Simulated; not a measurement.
S3+, configuration [He] 2s2 2p5.5 3s2 3p1 4f0.5 (fractional occupations, a model configuration). Method: non-relativistic Kohn-Sham, BP86, spin-unpolarised, spherical densities, point nucleus; computed with a radial shooting solver on a logarithmic mesh with Libxc functionals.

Normalised radial functions P(r) = r R(r), r in bohr:

```
   r/bohr * 1s, o 4f (the largest magnitude, 2.88, reaches the edge; | marks zero, & curves that meet)
 0.006127 o            *
  0.00914 o                  *
  0.01374 o                         *
   0.0205 o                                  *
  0.03059 o                                            *
    0.046 o                                                    *
  0.06862 o                                                      *
   0.1024 o                                               *
    0.154 o                                *
   0.2297 o               *
   0.3426 o   *
   0.5152 o*
   0.7686 *o
    1.147 * o
    1.724 *   o
    2.572 *      o
    3.838 *         o
    5.771 *       o
     8.61 * o
    12.84 &
```

1s: eigenvalue -2466.7 eV, 0 radial nodes, <r> = 0.0972 bohr, 90 % of the charge inside 0.174 bohr. 4f: eigenvalue -10.896 eV, 0 radial nodes, <r> = 4.55 bohr, 90 % of the charge inside 6.65 bohr.

Run time: the calculation behind this took 0.1 s of wall time on one thread of Arm Neoverse N1. The host was shared with other jobs.
